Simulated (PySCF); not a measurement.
C₃HBrF₂, SMILES FC(F)=C=CBr. Heavy atoms are numbered as in [F:1][C:2]([F:3])=[C:4]=[CH:5][Br:6]. Hydrogens are named by the atom that carries them.

Geometry optimised at B3LYP-D3(BJ)/def2-SVP.

Calculation: CAM-B3LYP/def2-TZVP (PySCF).

ESP charges are fitted to the potential on shells at 1.4 to 2.0 van der Waals radii. Atomic charges (e), one atom of each kind:

| atom | meta-Löwdin | Mulliken | IAO | ESP fit | Löwdin |
|---|---|---|---|---|---|
| F1 | -0.23 | -0.15 | -0.24 | -0.14 | 0.24 |
| C2 | 0.54 | 0.36 | ___ | 0.41 | -0.44 |
| C4 | -0.13 | -0.08 | ___ | -0.14 | -0.12 |
| C5 (CH) | -0.10 | -0.15 | -0.17 | -0.16 | -0.37 |
| Br6 | -0.01 | -0.01 | 0.02 | -0.03 | 0.31 |
| H on C5 | 0.16 | 0.18 | ___ | 0.21 | 0.15 |

Q: Complete the blanks. (The exact figures need the calculation; the answer reports its results.)

A: 
- C2, IAO: 0.57
- C4, IAO: -0.13
- H on C5, IAO: 0.19

Computed Mayer and Wiberg (Löwdin basis) orders of the bonds:
```
bond    Mayer  Wiberg
------  -----  ------
F1–C2    1.16    1.80
C2–F3    1.16    1.80
C2–C4    1.85    1.94
C4–C5    1.93    2.13
C5–Br6   1.16    1.59
```
